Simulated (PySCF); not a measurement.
# Finite-field polarisability of N⁺ (nitrogen, charge +1)

[He] 2s2 2p2, high-spin 3P determinant. Computed with PySCF 2.14 in def2-TZVPPD, with no relativity, point nucleus. Frozen: 1s2. Energy changes in a uniform field (μhartree):

```csv
axis,F (au),HF,MP2,CCSD,CCSD(T)
x,0.0071,-100.335,-90.555,-91.504,-91.600
x,0.0142,-401.330,-362.320,-366.060,-366.440
y,0.0072,-100.645,-96.368,-94.999,-95.011
y,0.0144,-402.614,-385.532,-380.060,-380.110
```

By symmetry the remaining axis equals y.

Q: Derive α along x at CCSD(T) from the two fields.

A: With ΔE = −αF²/2 − γF⁴/24, α = −(16 ΔE(F) − ΔE(2F))/(6F²) = 3.634 bohr³.

Q: And the mean polarisability at each level?

A: The components xx, yy, zz at CCSD(T) are 3.634, 3.665, 3.665, the third axis being equal by symmetry to one of the two computed. Means: HF 3.915, MP2 3.676, CCSD 3.653, CCSD(T) 3.655 bohr³.
